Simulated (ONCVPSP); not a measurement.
Pseudopotential generation for Am: ONCV, PBE, fully relativistic.

* Element: americium
* Generator: ONCVPSP 4.0.1
* Type: optimised norm-conserving Vanderbilt (ONCV)
* Functional: PBE
* Relativity: fully relativistic
* Frozen core: [Xe] 4f14 5d10
* Valence charge: 17
* Reference configuration: 5f7 6s2 6p6 7s2
* Partial waves: 6s+7s: rc 2.65 bohr, ncon 4, nbas 8, qcut 5.5 1/bohr, 2 projectors; 6p: rc 2.85 bohr, ncon 4, nbas 8, qcut 4 1/bohr, 1 projector; d scattering state at 0.29 Ha: rc 2.60 bohr, ncon 4, nbas 7, qcut 4.2 1/bohr, 2 projectors, debl 0.6 Ha; 5f: rc 1.65 bohr, ncon 4, nbas 7, qcut 9.3 1/bohr, 2 projectors, debl 1.2 Ha
* Local potential: polynomial inside 1.45 bohr (lpopt 3, dvloc0 0 Ha)
* Core correction: Teter function fitted to the true core (icmod 2), fcfact 0.15

Open shells are filled in proportion to 2j + 1.

In the d channel the program set the typed energies aside and used 0.050, 0.650 Ha (j = l + 1/2; the other j can differ).

* Cutoffs needed: 38 Ha and 44 Ha (the cutoffs (Ha) at which the residual kinetic energy of the hardest occupied pseudo-wave falls to 1 and 0.1 mHa per electron)
* Ghost test: no bound ghost flagged; GHOST(+) flagged for s at 39.6 eV
* Configuration tests: 2 of 4 tests not solved or not reliable
* rms error of d²Exc/dni dnj: 7.06 mHa without and 3.44 mHa with the model core

Timing: the ONCVPSP run behind this needed 8.7 s of wall time on one thread (processor not recorded).
